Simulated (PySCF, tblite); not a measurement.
Isomers of C3H7N3OSi, one GFN2-xTB conformer each. Single-point energies are computed at PBE0/pcSseg-1 (PySCF, gas phase, no added dispersion term), electronic only.

```
           SMILES  GFN2-xTB relative energy (kJ/mol)
  COc1ncnn1[SiH3]                                0.0
COc1cnn([SiH3])n1                               80.3
```

Conformers: `[CH3:1][O:2][c:3]1[n:4][cH:5][n:6][n:7]1[SiH3:8]` with C1–O2–C3–N4 0°; `[CH3:1][O:2][c:3]1[cH:4][n:5][n:6]([SiH3:7])[n:8]1` with C1–O2–C3–C4 179°.

Task: What does PBE0/pcSseg-1 give for the same structures?

Result: 
```csv
SMILES,PBE0/pcSseg-1 E (Eh),PBE0/pcSseg-1 (kJ/mol),GFN2-xTB (kJ/mol),point group
COc1ncnn1[SiH3],-646.91870,0.0,0.0,Cs
COc1cnn([SiH3])n1,-646.89021,74.8,80.3,–
```

Both levels put the same isomer lowest. 

Task: Which frontier levels, dipoles and rotational constants go with these structures?

Result: 
```tsv
SMILES	HOMO (eV, PBE0/pcSseg-1)	LUMO (eV)	dipole (D)	A, B, C (MHz)
COc1ncnn1[SiH3]	-7.01	0.23	2.49	2502, 1665, 1018
COc1cnn([SiH3])n1	-6.89	-0.17	1.54	4122, 1083, 870.8
```

Task: What happens when harmonic zero-point energies from GFN2-xTB frequencies are added?

Result: 
```csv
SMILES,ZPE (kJ/mol),electronic (kJ/mol),with ZPE (kJ/mol)
COc1ncnn1[SiH3],270.9,0.0,0.0
COc1cnn([SiH3])n1,269.4,74.8,73.3
```

The zero-point energies span 1.5 kJ/mol. The order is unchanged.

Time and hardware: of two of the runs behind this (PBE0/pcSseg-1 NMR shielding; inputs of 15 atoms), the shorter took 67 s of wall time and the longer 84 s, on one thread (processor not recorded).
